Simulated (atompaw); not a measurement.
Logarithmic derivatives: Mg (Z = 12), PAW (atompaw)

```json
{
  "Element": "Mg",
  "Generator": "atompaw 4.2.0.5",
  "Type": "PAW",
  "Functional": "PBE",
  "Relativity": "scalar-relativistic",
  "Frozen core": "[He]",
  "Valence charge": "10",
  "Reference configuration": "2s2 2p6 3s0 3p0 (charge +2)",
  "Partial waves": "2s (bound): rc 0.80 bohr; 3s (bound, empty): rc 1.05 bohr; 2p (bound): rc 0.60 bohr; 3p (bound, empty): rc 1.40 bohr",
  "Local potential": "bessel scheme, radius 1.30 bohr",
  "Core correction": "smooth core density matched at 1.25 bohr",
  "Augmentation charge": "sinc compensation charge, radius 1.30 bohr; PAW radius 1.40 bohr; waves and projectors: custom rrkj vanderbiltortho"
}
```

The phase is arctan(r·u′/u) with u = r·R(r), unwrapped; energies in Ry, scanned from -9 to 5 Ry. A pole is an energy at which the radial function vanishes at the test radius. The pseudo phase is shifted by a multiple of π to meet the all-electron one at the reference energy, and phase errors are pseudo minus all-electron; the curves can meet again beyond the range given. Levels narrower than the energy grid can be missing from the lists of poles.

```tsv
channel	radius (bohr)	reference energy (Ry)	poles, all-electron	poles, pseudo	unbroken range about the reference energy with phases within 0.05 rad	phase error 1 Ry above the reference energy (rad)
s	1.41	-1.35	-6.78	-6.78	the whole range	+0.000
p	1.41	-0.95	-4.30	-4.32, 2.69	below 0.4	-0.017
```

Phases in the p channel:

| E (Ry) | all-electron | pseudo |
| --- | --- | --- |
| -9.00 | 1.271 | 1.246 |
| -8.76 | 1.262 | 1.237 |
| -8.52 | 1.253 | 1.228 |
| -8.28 | 1.243 | 1.218 |
| -8.04 | 1.232 | 1.206 |
| -7.80 | 1.218 | 1.192 |
| -7.56 | 1.203 | 1.176 |
| -7.32 | 1.185 | 1.157 |
| -7.08 | 1.162 | 1.134 |
| -6.84 | 1.134 | 1.105 |
| -6.60 | 1.098 | 1.067 |
| -6.36 | 1.048 | 1.016 |
| -6.12 | 0.975 | 0.940 |
| -5.88 | 0.856 | 0.818 |
| -5.64 | 0.635 | 0.593 |
| -5.40 | 0.168 | 0.129 |
| -5.16 | -0.596 | -0.607 |
| -4.92 | -1.132 | -1.132 |
| -4.68 | -1.385 | -1.387 |
| -4.44 | -1.519 | -1.524 |
| -4.20 | -1.601 | -1.607 |
| -3.96 | -1.657 | -1.665 |
| -3.72 | -1.699 | -1.707 |
| -3.48 | -1.733 | -1.741 |
| -3.24 | -1.761 | -1.769 |
| -3.00 | -1.786 | -1.793 |
| -2.76 | -1.808 | -1.815 |
| -2.52 | -1.830 | -1.835 |
| -2.28 | -1.850 | -1.855 |
| -2.04 | -1.870 | -1.874 |
| -1.80 | -1.891 | -1.893 |
| -1.56 | -1.911 | -1.913 |
| -1.32 | -1.933 | -1.934 |
| -1.08 | -1.956 | -1.956 |
| -0.84 | -1.980 | -1.980 |
| -0.60 | -2.007 | -2.008 |
| -0.36 | -2.035 | -2.039 |
| -0.12 | -2.067 | -2.077 |
| 0.12 | -2.103 | -2.123 |
| 0.36 | -2.143 | -2.183 |
| 0.60 | -2.189 | -2.264 |
| 0.84 | -2.242 | -2.381 |
| 1.08 | -2.304 | -2.566 |
| 1.32 | -2.376 | -2.879 |
| 1.56 | -2.461 | -3.375 |
| 1.80 | -2.561 | -3.914 |
| 2.04 | -2.679 | -4.286 |
| 2.28 | -2.816 | -4.506 |
| 2.52 | -2.971 | -4.642 |
| 2.76 | -3.140 | -4.735 |
| 3.00 | -3.314 | -4.804 |
| 3.24 | -3.484 | -4.857 |
| 3.48 | -3.641 | -4.901 |
| 3.72 | -3.780 | -4.939 |
| 3.96 | -3.899 | -4.973 |
| 4.20 | -4.001 | -5.004 |
| 4.44 | -4.087 | -5.033 |
| 4.68 | -4.160 | -5.061 |
| 4.92 | -4.221 | -5.089 |

Time and hardware: the atompaw run behind this took 1.9 s (wall time) on one thread (processor not recorded).
